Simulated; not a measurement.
Values are calculated unless marked as measured or tabulated.
Removal energies from the meitnerium ion Mt2+, [Rn] 5f14 6d(3/2: 4, 5/2: 1) 7s2, by Delta-SCF beside the eigenvalue of the level emptied. Code: a radial shooting solver on a logarithmic mesh with Libxc functionals. Model: Dirac Kohn-Sham, BLYP, spin-unpolarised, spherical densities, finite nucleus; Fermi nuclear charge, rms radius of each element as measured or else 0.836 A^(1/3) + 0.57 fm. Sub-shells are occupied by j as written (lower j first in brackets).

removed from                                  final configuration  Delta-SCF (eV)  -eigenvalue (eV)
6d5/2                            [Rn] 5f14 6d(3/2: 4, 5/2: 0) 7s2          29.672            24.119
7s1/2                            [Rn] 5f14 6d(3/2: 4, 5/2: 1) 7s1          29.751            25.266
6d3/2                            [Rn] 5f14 6d(3/2: 3, 5/2: 1) 7s2          32.526            26.730
6p3/2         [Hg] 5f14 6p(1/2: 2, 3/2: 3) 6d(3/2: 4, 5/2: 1) 7s2          71.296            64.354

Time and hardware: 5 timed runs behind this took 0.21 to 0.27 s of wall time each (median 0.22 s), on one thread (processor not recorded).
